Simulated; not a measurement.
Exchange energies: the exact (Fock) value of the Kohn-Sham orbitals and density-functional approximations, as 100 (|E| - |E exact|)/|E exact|, negative where the magnitude is too small. Species: Bh [Rn] 5f14 6d5 7s2; N3+ [He] 2s2; P3+ [Ne] 3s2. All-electron calculation, non-relativistic Kohn-Sham, exchange-only B88, spin-polarised, spherical densities, point nucleus. Program: a radial shooting solver on a logarithmic mesh with Libxc functionals. Every spin shell is full or empty, so the densities are truly spherical. Functionals are evaluated on that one density, not self-consistently.

| functional | Bh | N3+ | P3+ |
|---|---|---|---|
| exact (hartree) | -553.015 | -5.12586 | -21.6189 |
| LDA | -3.33 | -12.75 | -8.25 |
| B88 | +0.05 | -0.14 | +0.06 |
| PBE | -0.33 | -0.94 | -0.48 |
| PBEsol | -1.60 | -5.24 | -3.55 |
| revPBE | -0.27 | +0.27 | -0.02 |
| PW91 | +0.03 | -0.61 | -0.07 |
| PW86 | -0.48 | +0.75 | +0.65 |
| WC | -0.55 | -2.99 | -1.61 |
| SOGGA | -1.60 | -5.38 | -3.60 |
| B86b | -0.03 | -0.08 | +0.17 |
| EV93 | -0.58 | +4.58 | +1.53 |
| APBE | +0.18 | +0.63 | +0.71 |
| TPSS | -0.50 | +0.52 | +0.30 |
| revTPSS | -0.88 | +0.30 | -0.37 |
| Tao-Mo | -0.83 | +0.68 | -0.03 |

Cost: 3 timed runs behind this needed 0.13 to 0.53 s of wall time each, on one thread (processor not recorded).
